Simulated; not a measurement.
Several starts with the same atoms were relaxed. CH7Si2, drawn as [SiH2]C[SiH3]. Multiplicity 2 throughout.

Atoms are numbered as in this geometry, which each start damages in one way:

```xyz
10

Si     1.7206     0.4377     0.1903
C      0.2158    -0.6319    -0.2464
Si    -1.4435     0.1009     0.3141
H      2.9853    -0.1866    -0.1951
H      1.6112     1.8045    -0.3035
H      0.1929    -0.7837    -1.3282
H      0.3390    -1.6221     0.1953
H     -2.5453    -0.7953    -0.0586
H     -1.6496     1.3966    -0.3362
H     -1.4264     0.2798     1.7683
```
Charge 0, spin multiplicity 2.

Level of theory: PBE/def2-TZVP, unrestricted.

```csv
,start,first stationary point,final structure,point group,ΔE (kcal/mol)
A,all coordinates scaled by 0.88,minimum,same bonds,C1,0.0
B,"every atom displaced at random, sigma 0.30 A",minimum,same bonds,C1,0.0
C,positions of Si1 and C2 exchanged,minimum,[CH2][SiH2][SiH3],Cs,9.7
D,"every atom displaced at random, sigma 0.20 A",minimum,same bonds,C1,0.0
E,bond C2-H7 stretched by 0.9 A,minimum,same bonds,C1,0.0
F,bond C2-Si3 stretched by 0.9 A,minimum,same bonds,C1,0.0
G,"every atom displaced at random, sigma 0.10 A",minimum,same bonds,C1,0.0
```

ΔE is the electronic energy of the final structure above the lowest one found. Bonds are judged by distance (1.2 times the sum of covalent radii, 1.32 for bridging hydrogen, 1.5 where pieces are held stiffly; atoms across a flat four-ring of two O, N, S or halogen bridges, and doubly bridged s-block atoms, are not joined). A few starts can't show that the lowest structure is among them.
